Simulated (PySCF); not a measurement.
## Basis and Hamiltonian dependence of the excitation energy of Rn(2+)

Rn(2+) [Xe] 4f14 5d10 6s2 6p4 (3P) → Rn(2+) [Xe] 4f14 5d10 6s2 6p3 7s1 (5S). All values are computed (PySCF 2.14, energy differences of UHF-based or UKS calculations, no spin-orbit coupling). Values in eV.

```
                                                            basis    Hamiltonian  functions     UHF     LDA    PBE0  MP2 (valence)  CCSD(T) (valence)
                                   aug-cc-pwCVDZ-PP with ECP60MDF            ECP         48  12.122  12.624  12.588         12.117             12.140
                                     aug-cc-pVTZ-PP with ECP60MDF            ECP         55  12.166  12.625  12.600         12.337             12.442
                                     aug-cc-pVQZ-PP with ECP60MDF            ECP         92  12.183  12.631  12.610         12.460             12.581
x2c-TZVPPall with one added diffuse shell each of s, p, d, f type  spin-free X2C         99  12.250     n/a     n/a         12.416             12.525
                                                  aug-cc-pVQZ-DK3  spin-free X2C        118  12.216     n/a     n/a         12.493             12.612
                                                aug-cc-pwCVTZ-DK3  spin-free X2C        125  12.215  12.695  12.655         12.421             12.535
```

Frozen in the all-electron rows: valence: [Xe] 4f14 5d10; with a core potential, the same shells as far as they lie outside it.

At CCSD(T) (valence), aug-cc-pwCVDZ-PP with ECP60MDF lies more than 0.3 eV from the median of the rows with comparable relativity.

Spin-orbit coupling is strong in these open shells (close to jj coupling), so the scalar numbers refer to model states.
